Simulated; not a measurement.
Question: All-electron atom: At+ in [Hg] 6p4. Calculated with a radial shooting solver on a logarithmic mesh with Libxc functionals: Dirac Kohn-Sham, PBEsol, spin-unpolarised, spherical densities, point nucleus; open shells fill j = l - 1/2 first. Some entries of the table are withheld. Estimate them.

orbital  occ.  eigenvalue (eV)  <1/r> (bohr^-1)
1s1/2       2        -95734.73            107.4
2s1/2       2        -17345.93            26.71
2p1/2       2        -16679.36            26.64
2p3/2       4        -14079.97            20.80
3s1/2       2        -4237.533            9.776
3p1/2       2        -3936.194            9.680
3p3/2       4        -3350.243            8.147
3d3/2       4        -2860.652            8.050
3d5/2       6        -2737.446            7.718
4s1/2       2        -1003.907            4.166
4p1/2       2        -871.8484            4.055
4p3/2       4        -725.4192            3.525
4d3/2       4        -511.6790            3.334
4d5/2       6        -484.3823            3.218
4f5/2       6        -205.7551            2.905
4f7/2       8        -199.2605            2.861
5s1/2       2        -194.1966            1.772
5p1/2       2              (1)            1.653
5p3/2       4              (2)            1.459
5d3/2       4         -50.1448              (3)
5d5/2       6         -46.2199              (4)
6s1/2       2         -27.4382           0.6742
6p1/2       2         -16.6777           0.5645
6p3/2       2         -13.3346           0.4925
7s1/2       0          -5.2664           0.2481

Answer: 
(1) 5p1/2 eigenvalue (eV): -147.0070
(2) 5p3/2 eigenvalue (eV): -117.0934
(3) 5d3/2 <1/r> (bohr^-1): 1.197
(4) 5d5/2 <1/r> (bohr^-1): 1.153

Run time: the calculation behind this needed 0.21 s on one thread of Arm Neoverse V2. The host was shared with other jobs, which can slow a run.
